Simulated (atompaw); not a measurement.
Pseudopotential generation for potassium (K): PAW (atompaw), LDA (PW92), scalar-relativistic.

potassium, PAW, made with atompaw 4.2.0.5 (LDA (PW92), scalar-relativistic). Core [Ne] 3s2, reference 3p6 4s1 4p0. Waves: 4s (bound): rc 3.00 bohr; 4s channel at 0.45 Ry: rc 3.00 bohr; 3p (bound): rc 1.60 bohr; 4p (bound, empty): rc 2.35 bohr; 3d channel at 0.5 Ry: rc 3.00 bohr; 3d channel at 1.35 Ry: rc 3.00 bohr; 4f channel at 0.3 Ry: rc 3.00 bohr; 4f channel at 1.65 Ry: rc 3.00 bohr. Local part: troulliermartins scheme with l = 4 at 0.5 Ry, radius 2.30 bohr. Core correction: smooth core density matched at 1.70 bohr. Augmentation charge: sinc compensation charge, radius 2.95 bohr; PAW radius 3.00 bohr; waves and projectors: custom rrkj vanderbiltortho.

Does this generation succeed?

No. atompaw 4.2.0.5 stopped with "atompaw: The overlap operator has at least one negative eigenvalue!": the overlap operator built from these waves and projectors is not positive definite.

The atompaw run behind this lasted 4.2 s of wall time on one thread (processor not recorded).
